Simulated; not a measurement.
Reactions of C4H9NO (`CC(C)C(N)=O`).

Calculated with an electronic-structure code (gas phase, PBE0-D4/def2-TZVP geometries, no zero-point term in ΔE). CCSD(T)/CBS adds triple-zeta CCSD(T) − MP2 to the extrapolated MP2 energy (def2 sets, frozen cores). This one scheme is used for every species, atoms too. DFT in def2-TZVPP. No spin–orbit coupling; open shells (•) take unrestricted orbitals. Spin–orbit coupling would lower the free atoms: a little for C, O. For Ga outer-core shells are correlated without core-valence functions, so the limit isn't a true one: a few kJ/mol of doubt a bond, and 10 to 20 or more in all where bonds break to atoms. Scalar relativity is left out up to krypton. Each species was taken in one conformer, which may not be the lowest.

| reaction | ωB97X-V (kJ/mol) | B2PLYP (kJ/mol) |
| --- | --- | --- |
| `CC(C)C(N)=O` + `[OH][Al]([OH])[Cl]` → `C[O][Al]([OH])[Cl]` + `CCC(N)=O` | 59 | 58 |
| `CC(C)C(N)=O` + `CC(C)C` → `CC(C)C(=O)C(C)(C)C` + NH₃ | 47 | 56 |
| `CC(C)C(N)=O` + `N[Si](O)(F)F` → `CO[Si](N)(F)F` + `CCC(N)=O` | 54 | 54 |
| `CC(C)C(N)=O` → `CC(=O)N(C)C` | 53 | 52 |
| `CC(C)C(N)=O` → 4 C• + 9 H• + N• + O• | 6120 | 6052 |
| `CC(C)C(N)=O` + CH₃SH → `CSC(C)C` + `NC=O` | 28 | 25 |
| `CC(C)C(N)=O` + H₂ → `NC=O` + `CCC` | -30 | -41 |
| `CC(C)C(N)=O` + CH₃NH₂ → `CNC(N)=O` + `CCC` | -36 | -38 |
| `CC(C)C(N)=O` + `[OH][GaH][Cl]` → `CC(C)[O][GaH][Cl]` + `NC=O` | 58 | 58 |
| `CC(C)C(N)=O` + H₂ → `CC(C)C=O` + NH₃ | 17 | 10 |

Problem. Give the CCSD(T)/CBS values in the same order. (Best estimate.)

Solution. The program gave: 67, 35, 62, 57, 6096, 25, -29, -30, 61, 8 kJ/mol.

Largest T1 diagnostic: 0.016, for `NC=O`.

Wall-clock times of runs on species here (2 to 25 atoms): PBE0-D4/def2-TZVPP single point (20 runs), 0.05 to 11 s each on 2 to 4 threads, plus one NVIDIA H100 GPU for 4 of the runs; PBE0-D4/def2-TZVP vibrational analysis (17 runs), 0.15 s to 5.4 min each on 2 to 4 threads, plus one NVIDIA H100 GPU for 2 of the runs. They ran on various AMD EPYC, Arm Neoverse and Intel Xeon processors (where recorded). Some hosts and some GPUs were shared, and the program was a development build.
